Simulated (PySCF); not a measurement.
PySCF input:

```python
from pyscf import gto, scf, dft

mol = gto.M(
    atom='''
    Si   -0.31122260   -0.21252892    0.78933338
    F    -1.46858888   -1.00061632   -0.09876316
    Cl   -0.44040154    1.75730751   -0.29804621
    Cl    1.47419074   -1.05254565   -0.29970667
    ''',
    basis='def2-tzvpd',
    charge=-1,
    spin=0,
    verbose=4,
)

mf = dft.RKS(mol, xc='tpssh').density_fit(auxbasis='def2-universal-jkfit')
mf.grids.level = 3
mf.conv_tol = 1e-9
mf.max_cycle = 100
mf.max_memory = 1500
mf.kernel()
if not mf.converged:
    mf = mf.newton()
    mf.kernel(mf.make_rdm1())
mf.analyze()
```

Predict the final energy.

-1310.07701 Eh (TPSSh/def2-TZVPD).
